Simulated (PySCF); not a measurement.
Isomers of C6H13NOSi, one GFN2-xTB conformer each. Single-point energies are computed at PBE0/pcSseg-1 (PySCF, gas phase, no added dispersion term), electronic only.

```tsv
SMILES	GFN2-xTB relative energy (kcal/mol)
CCNC(=O)[C@@H]1CC[SiH2]1	15.8
CC(=O)N(C)[SiH2]C1CC1	0.0
C=C[Si@@H](NC=O)C(C)C	24.7
C/N=C\[C@H](C)C(=O)C[SiH3]	30.3
```

Conformers: `[CH3:1][CH2:2][NH:3][C:4](=[O:5])[C@@H:6]1[CH2:7][CH2:8][SiH2:9]1` with C1–C2–N3–C4 110°, C2–N3–C4–O5 8°, N3–C4–C6–C7 -162°, C4–C6–C7–C8 -125°, C6–C7–C8–Si9 10°, C7–C8–Si9–C6 -8°, C4–C6–Si9–C8 125°; `[CH3:1][C:2](=[O:3])[N:4]([CH3:5])[SiH2:6][CH:7]1[CH2:8][CH2:9]1` with C1–C2–N4–C5 -1°, C2–N4–Si6–C7 -69°, N4–Si6–C7–C8 -153°; `[CH2:1]=[CH:2][Si@@H:3]([NH:4][CH:5]=[O:6])[CH:7]([CH3:8])[CH3:9]` with C1–C2–Si3–N4 -35°, C2–Si3–N4–C5 -178°, Si3–N4–C5–O6 -1°, C2–Si3–C7–C8 59°; `[CH3:1]/[N:2]=[CH:3]\[C@H:4]([CH3:5])[C:6](=[O:7])[CH2:8][SiH3:9]` with N2–C3–C4–C5 -114°, C3–C4–C6–O7 71°, C4–C6–C8–Si9 88°.

Problem. What does PBE0/pcSseg-1 give for the same structures?

Solution. 
| SMILES | PBE0/pcSseg-1 E (Eh) | PBE0/pcSseg-1 (kcal/mol) | GFN2-xTB (kcal/mol) | point group |
| --- | --- | --- | --- | --- |
| C=C[Si@@H](NC=O)C(C)C | -655.35017 | 0.0 | 24.7 | C1 |
| CC(=O)N(C)[SiH2]C1CC1 | -655.33828 | 7.5 | 0.0 | C1 |
| CCNC(=O)[C@@H]1CC[SiH2]1 | -655.33219 | 11.3 | 15.8 | C1 |
| C/N=C\[C@H](C)C(=O)C[SiH3] | -655.29155 | 36.8 | 30.3 | C1 |

GFN2-xTB puts CC(=O)N(C)[SiH2]C1CC1 lowest instead; measured from each level's own lowest isomer, the values differ by up to 24.7 kcal/mol (C=C[Si@@H](NC=O)C(C)C: 24.7 against 0.0). As drawn, the lowest has an N–H bond, a C(=O)–N unit and a C=C bond outside aromatic rings, which the highest lacks; the highest has a C=N bond, which the lowest lacks.

Problem. Which frontier levels, dipoles and rotational constants go with these structures?

Solution. 
```json
{"SMILES": "C=C[Si@@H](NC=O)C(C)C", "HOMO (eV, PBE0/pcSseg-1)": "-7.54", "LUMO (eV)": "-0.66", "dipole (D)": "3.47", "A, B, C (MHz)": "1526, 1148, 832.7"}
{"SMILES": "CC(=O)N(C)[SiH2]C1CC1", "HOMO (eV, PBE0/pcSseg-1)": "-7.29", "LUMO (eV)": "0.44", "dipole (D)": "3.29", "A, B, C (MHz)": "2565, 832.5, 754.5"}
{"SMILES": "CCNC(=O)[C@@H]1CC[SiH2]1", "HOMO (eV, PBE0/pcSseg-1)": "-7.13", "LUMO (eV)": "-0.01", "dipole (D)": "3.38", "A, B, C (MHz)": "2822, 751.9, 664.0"}
{"SMILES": "C/N=C\\[C@H](C)C(=O)C[SiH3]", "HOMO (eV, PBE0/pcSseg-1)": "-6.84", "LUMO (eV)": "-0.95", "dipole (D)": "3.47", "A, B, C (MHz)": "1475, 1114, 738.7"}
```

Time and hardware: 4 timed runs behind this (PBE0/pcSseg-1 NMR shielding; inputs of 22 atoms) took 41 s to 1.9 min of wall time each, on one thread of various AMD EPYC, Arm Neoverse and Intel Xeon processors (where recorded). Some hosts were shared, so the times are rough.
